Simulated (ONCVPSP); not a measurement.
# PBE ONCV dataset for F (Z = 9), scalar-relativistic all-electron reference.

fluorine (F), optimised norm-conserving Vanderbilt (ONCV), made with ONCVPSP 4.0.1 (PBE, scalar-relativistic). Core [He], reference 2s2 2p5. Waves: 2s: rc 0.60 bohr, ncon 4, nbas 7, qcut 13.1 1/bohr, 1 projector; 2p: rc 1.15 bohr, ncon 3, nbas 8, qcut 12.2 1/bohr, 2 projectors, debl 1.7 Ha; d scattering state at 0.19 Ha: rc 1.34 bohr, ncon 5, nbas 9, qcut 9.3 1/bohr, 1 projector. Local part: polynomial inside 0.45 bohr (lpopt 3, dvloc0 0 Ha). Core correction: polynomial model core, fcfact 0.25.

All-electron outer shells of the reference configuration (PBE, scalar-relativistic, ld1.x):

```csv
shell,level (eV),outermost node (bohr),outermost maximum (bohr)
1s,-663.37,–,0.11
2s,-29.90,0.24,0.76
2p,-11.11,–,0.71
```

Problem. Does the generator finish with these settings?

Solution. Yes, a potential is produced and its reference levels are reproduced.

Problem. Estimate the cutoffs (Ha) at which the residual kinetic energy of the hardest occupied pseudo-wave falls to 1 and 0.1 mHa per electron.

Solution. 56 Ha and 178 Ha.

Problem. What does a ghost test show?

Solution. No bound ghost flagged; no localised positive-energy state flagged.

Problem. Tests: 2s2 2p4; 2s2 2p3; 2s2 2p2; 2s2 2p4.5. Which has the largest error in its energy relative to the reference configuration, and how large is it?

Solution. 2s2 2p2, with +397 meV (all-electron minus pseudo) on +118.41 eV.

Run time: the ONCVPSP run behind this took 1.9 s on one thread (processor not recorded).
